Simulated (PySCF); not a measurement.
The PySCF input:
```python
from pyscf import gto, scf, cc

mol = gto.Mole()
mol.atom = '''
    C    -0.00695796    0.00985104   -0.11037218
    O    -0.02341240   -0.02147629    1.07634088
    O     0.09771270   -0.03387449   -1.21876599
    H    -0.55265466    0.38369998    1.80163397
'''
mol.basis = '6-31g**'
mol.charge = 1
mol.verbose = 4
mol.build()

mf = scf.RHF(mol)
mf.kernel()

mycc = cc.CCSD(mf)
mycc.kernel()
et = mycc.ccsd_t()
print('E(CCSD(T)) = %.10f' % (mycc.e_tot + et))
```

**Question.** What is the computed coupled-cluster correlation energy (without the perturbative part) (CCSD(T)/6-31G** in PySCF)?

**Answer.** -0.4696 Eh

**Question.** Predict the number of basis functions from CCSD(T)/6-31G**.

**Answer.** 47

**Question.** What is the computed T1 diagnostic (CCSD(T)/6-31G**)?

**Answer.** 0.015

**Question.** What is the computed nuclear repulsion energy (CCSD(T)/6-31G**)?

**Answer.** 66.1525 Eh

**Question.** Estimate the MP2 correlation energy that CCSD(T)/6-31G** returns for this input.

**Answer.** -0.4679 Eh

**Question.** What SCF-reference HOMO-LUMO gap does CCSD(T)/6-31G** give?

**Answer.** 20.34 eV
